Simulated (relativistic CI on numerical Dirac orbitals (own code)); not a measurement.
One change at a time: Og⁹¹⁺

Base calculation: Dirac-Coulomb-Breit CI, separate exchange-only KLI orbitals for each configuration, model QED, unscaled Slater integrals.

Configuration list (outside the closed core [Ne]): 3s2.3p6.3d9, 3s2.3p5.3d10, 3s.3p6.3d10, 3s2.3p6.3d8.4s, 3s2.3p6.3d8.4p, 3s2.3p6.3d8.4d, 3s2.3p6.3d7.4s2, 3s2.3p5.3d9.4s, 3s2.3p4.3d10.4s, 3s2.3p6.3d8.4f, 3s2.3p6.3d7.4s.4p, 3s2.3p4.3d10.4p, 3s2.3p5.3d9.4p, 3s2.3p6.3d7.4s.4d, 3s2.3p4.3d10.4d, 3s2.3p6.3d7.4p2, 3s2.3p6.3d8.5s, 3s2.3p5.3d8.4s2, 3s2.3p5.3d9.4d, 3s2.3p6.3d8.5p, 3s.3p5.3d10.4s, 3s2.3p6.3d7.4p.4d, 3s2.3p5.3d9.4f, 3s2.3p5.3d8.4s.4p, 3s2.3p6.3d8.5d, 3s2.3p6.3d8.5f, 3s2.3p6.3d8.5g, 3s.3p6.3d9.4s, 3s2.3p6.3d7.4d2, 3s.3p5.3d10.4p, 3s2.3p5.3d8.4s.4d, 3s2.3p5.3d8.4p2, 3s2.3p4.3d9.4s2, 3s2.3p6.3d8.6s, 3s.3p5.3d10.4d, 3s.3p6.3d8.4s2. Levels of other configurations are missing.

The lowest level and the first level of each name with at least 55 % of one term (blank where a level has no safe partner in the second run):

```csv
Level,Base (eV),Shift (eV)
3s2.3p6.3d9 2D_5/2,0.00,0.00
3s2.3p6.3d9 2D_3/2,607.59,-0.06
3s2.3p5.3d10 2P°_3/2,1336.91,-0.10
3s2.3p6.3d8.4s 4F_9/2,4301.21,+1.14
3s2.3p6.3d8.4s 2F_7/2,4308.24,+0.51
3s2.3p6.3d8.4s 2S_1/2,4363.23,-4.02
3s2.3p6.3d8.4p 2P°_1/2,4571.81,-3.52
3s2.3p6.3d8.4s 4F_7/2,4909.97,+1.50
3s2.3p6.3d8.4s 4F_5/2,4912.37,+1.35
3s2.3p6.3d8.4s 2G_9/2,4933.58,-1.26
3s2.3p6.3d8.4s 2G_7/2,4936.10,-1.38
3s2.3p6.3d8.4s 2P_1/2,4945.08,-1.48
3s2.3p5.3d10 2P°_1/2,5106.88,+0.62
3s2.3p6.3d8.4p 2H°_9/2,5141.69,-0.83
```

At this charge energies of transitions that change n are usually good to better than 1 %, and those within a shell (Δn = 0) to a few per cent.

(1) One thing was changed in a second run, which moved the levels as shown. Which?
A. QED terms removed
B. Breit term removed
C. non-relativistic limit
D. configuration mixing switched off
E. valence Slater integrals scaled by 0.9

Results:

(1) E. Valence Slater integrals scaled by 0.9. Scaling acts on the splittings between terms and on the mixing, and leaves the fine structure of pure LS terms nearly alone; in jj coupling it moves the levels of one term differently.

LS names give the leading component of a level, which can be under half, so a name can repeat, a term be missing and a line seem to break the LS rules.

Timing: of two timed runs behind this, the shorter needed 5.8 s of wall time and the longer 5.9 s, on one thread (processor not recorded).
